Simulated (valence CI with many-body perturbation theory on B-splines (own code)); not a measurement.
# Level structure of Db XXIV

Calculated by valence CI with perturbative core correlation (CI+MBPT): four valence electrons over a frozen Dirac-Fock core [Xe] 4f14 5d10, radial functions for each j: 7 s, 7 p, 7 d, 7 f, 4 g, 2 h, with the one-electron correlation potential Σ1, the two-electron term Σ2, the three-electron term Σ3, Breit, model QED; selected CI, second order for the rest, scaled by the run's own slope (own B-spline code, finite nucleus).

No measured levels were compared; by estimate terms of the open shell hold to a few per cent of their energy, and close levels can change places; configurations with another count of f electrons can be misplaced by thousands of cm⁻¹. The start configuration was taken from a lighter ion of the sequence.

Levels 91 to 135 of 200, with energies above the lowest level, (5f5/2^2 6s^2) J=4. "Leading %" is the weight of the configuration and term that name the level; weights of strongly mixed levels are sums over their largest components and can fall short. In the jj column 3d3/2^4 stands for four electrons in 3d with j = 3/2.

| No. | Configuration | Term | J | E (cm⁻¹) | Leading % | Second component | g | Leading jj |
| --- | --- | --- | --- | --- | --- | --- | --- | --- |
| 91 | 5f3.6s | 1F° | 3 | 216380 | 40 | 23 % 5f3.6s 3F° | 1.042 | 5f5/2 5f7/2^2 6s (73 %) |
| 92 | 5f4 | 3K | 7 | 217540 | 37 | 29 % 5f4 3L | 1.014 | 5f5/2^3 5f7/2 (86 %) |
| 93 | 5f3.6s | 3P° | 2 | 217660 | 29 | 28 % 5f3.6s 1D° | 1.227 | 5f7/2^3 6s (92 %) |
| 94 | 5f4 | 5F | 3 | 217720 | 36 | 36 % 5f4 3G | 1.021 | 5f5/2^3 5f7/2 (95 %) |
| 95 | 5f4 | 5G | 2 | 218590 | 44 | 16 % 5f4 5F | 0.730 | 5f5/2^3 5f7/2 (95 %) |
| 96 | 5f4 | 5G | 3 | 220340 | 46 | 23 % 5f4 3F | 1.021 | 5f5/2^3 5f7/2 (97 %) |
| 97 | 5f3.6s | 1G° | 4 | 220540 | 59 | 14 % 5f3.6s 3H° | 1.022 | 5f5/2 5f7/2^2 6s (50 %) |
| 98 | 5f4 | 3M | 8 | 220910 | 27 | 26 % 5f4 3K | 1.024 | 5f5/2^3 5f7/2 (92 %) |
| 99 | 5f3.6s | 3D° | 1 | 221090 | 42 | 35 % 5f3.6s 1P° | 0.930 | 5f7/2^3 6s (93 %) |
| 100 | 5f4 | 3P | 0 | 224130 | 52 | 40 % 5f4 5D |  | 5f5/2^4 (90 %) |
| 101 | 5f4 | 5S | 2 | 224410 | 31 | 30 % 5f4 3P | 1.432 | 5f5/2^3 5f7/2 (87 %) |
| 102 | 5f3.6s | 3D° | 3 | 224530 | 53 | 19 % 5f3.6s 1F° | 1.210 | 5f7/2^3 6s (59 %) |
| 103 | 5f3.6s | 1H° | 5 | 225410 | 37 | 36 % 5f3.6s 3G° | 1.065 | 5f7/2^3 6s (89 %) |
| 104 | 5f3.6s | 1D° | 2 | 230470 | 43 | 30 % 5f3.6s 3D° | 0.970 | 5f7/2^3 6s (53 %) |
| 105 | 5f4 | 3G | 5 | 230830 | 28 | 18 % 5f4 3I | 1.103 | 5f5/2^3 5f7/2 (83 %) |
| 106 | 5f.6s2.6p | 3G | 3 | 231770 | 72 | 20 % 5f.6s2.6p 1F | 0.826 | 5f5/2 6s^2 6p1/2 (99 %) |
| 107 | 5f4 | 5F | 4 | 238310 | 34 | 19 % 5f4 3F | 1.182 | 5f5/2^3 5f7/2 (68 %) |
| 108 | 5f4 | 3K | 6 | 238870 | 46 | 41 % 5f4 5I | 0.969 | 5f5/2^2 5f7/2^2 (82 %) |
| 109 | 5f.6s2.6p | 3F | 2 | 243310 | 47 | 30 % 5f.6s2.6p 1D | 0.875 | 5f5/2 6s^2 6p1/2 (98 %) |
| 110 | 5f4 | 5I | 7 | 245230 | 53 | 40 % 5f4 3L | 1.044 | 5f5/2^2 5f7/2^2 (78 %) |
| 111 | 5f4 | 5D | 1 | 247970 | 71 | 28 % 5f4 3P | 1.495 | 5f5/2^3 5f7/2 (92 %) |
| 112 | 5f4 | 3M | 8 | 249900 | 39 | 38 % 5f4 5I | 1.076 | 5f5/2^2 5f7/2^2 (83 %) |
| 113 | 5f4 | 5G | 4 | 249910 | 29 | 19 % 5f4 3F | 1.131 | 5f5/2^3 5f7/2 (65 %) |
| 114 | 5f4 | 3H | 4 | 252180 | 31 | 23 % 5f4 5G | 1.012 | 5f5/2^2 5f7/2^2 (88 %) |
| 115 | 5f4 | 5F | 2 | 253470 | 39 | 22 % 5f4 1D | 1.136 | 5f5/2^2 5f7/2^2 (84 %) |
| 116 | 5f4 | 5G | 5 | 254530 | 39 | 21 % 5f4 3G | 1.172 | 5f5/2^2 5f7/2^2 (58 %) |
| 117 | 5f4 | 3G | 3 | 254890 | 43 | 26 % 5f4 5G | 0.951 | 5f5/2^2 5f7/2^2 (93 %) |
| 118 | 5f4 | 3I | 5 | 256090 | 31 | 30 % 5f4 5F | 1.090 | 5f5/2^2 5f7/2^2 (70 %) |
| 119 | 5f4 | 3F | 2 | 256450 | 27 | 22 % 5f4 1D | 1.179 | 5f5/2^2 5f7/2^2 (76 %) |
| 120 | 5f4 | 3H | 6 | 256680 | 35 | 26 % 5f4 5G | 1.124 | 5f5/2^3 5f7/2 (72 %) |
| 121 | 5f3.6s | 3F° | 2 | 257390 | 86 | 7 % 5f3.6s 3D° | 0.723 | 5f5/2 5f7/2^2 6s (58 %) |
| 122 | 5f4 | 5D | 3 | 257940 | 33 | 25 % 5f4 3F | 1.225 | 5f5/2^2 5f7/2^2 (56 %) |
| 123 | 5f4 | 3P | 1 | 258800 | 62 | 21 % 5f4 5F | 1.025 | 5f5/2^2 5f7/2^2 (94 %) |
| 124 | 5f3.6s | 3F° | 3 | 259380 | 68 | 19 % 5f3.6s 1F° | 1.070 | 5f5/2 5f7/2^2 6s (49 %) |
| 125 | 5f3.6s | 3F° | 4 | 260590 | 68 | 14 % 5f3.6s 1G° | 1.204 | 5f7/2^3 6s (76 %) |
| 126 | 5f4 | 3M | 9 | 262980 | 70 | 30 % 5f4 3L | 1.039 | 5f5/2^2 5f7/2^2 (99 %) |
| 127 | 5f4 | 3L | 8 | 263630 | 64 | 31 % 5f4 1L | 1.012 | 5f5/2^2 5f7/2^2 (96 %) |
| 128 | 5f4 | 3F | 4 | 263950 | 49 | 13 % 5f4 1G | 1.188 | 5f5/2^2 5f7/2^2 (89 %) |
| 129 | 5f4 | 5D | 2 | 264130 | 37 | 21 % 5f4 1D | 1.229 | 5f5/2^2 5f7/2^2 (64 %) |
| 130 | 5f4 | 3P | 0 | 265190 | 90 | 9 % 5f4 5D |  | 5f5/2^2 5f7/2^2 (97 %) |
| 131 | 5f4 | 3H | 5 | 265340 | 50 | 17 % 5f4 5G | 1.064 | 5f5/2^2 5f7/2^2 (80 %) |
| 132 | 5f4 | 3F | 2 | 266900 | 39 | 22 % 5f4 5G | 0.827 | 5f5/2^2 5f7/2^2 (88 %) |
| 133 | 5f4 | 3I | 6 | 267920 | 57 | 28 % 5f4 3H | 1.046 | 5f5/2^2 5f7/2^2 (93 %) |
| 134 | 5f3.6s | 1F° | 3 | 270560 | 74 | 9 % 5f3.6s 3G° | 1.007 | 5f7/2^3 6s (61 %) |
| 135 | 5f4 | 3I | 7 | 272560 | 48 | 30 % 5f4 1K | 1.060 | 5f5/2^2 5f7/2^2 (91 %) |

Where two levels of one J and parity lie close, their mixing, g and order are uncertain.

Time and hardware: the calculation behind this needed 5.2 min of wall time on one thread of Intel Xeon at 2.3 GHz. The host was shared with other jobs.
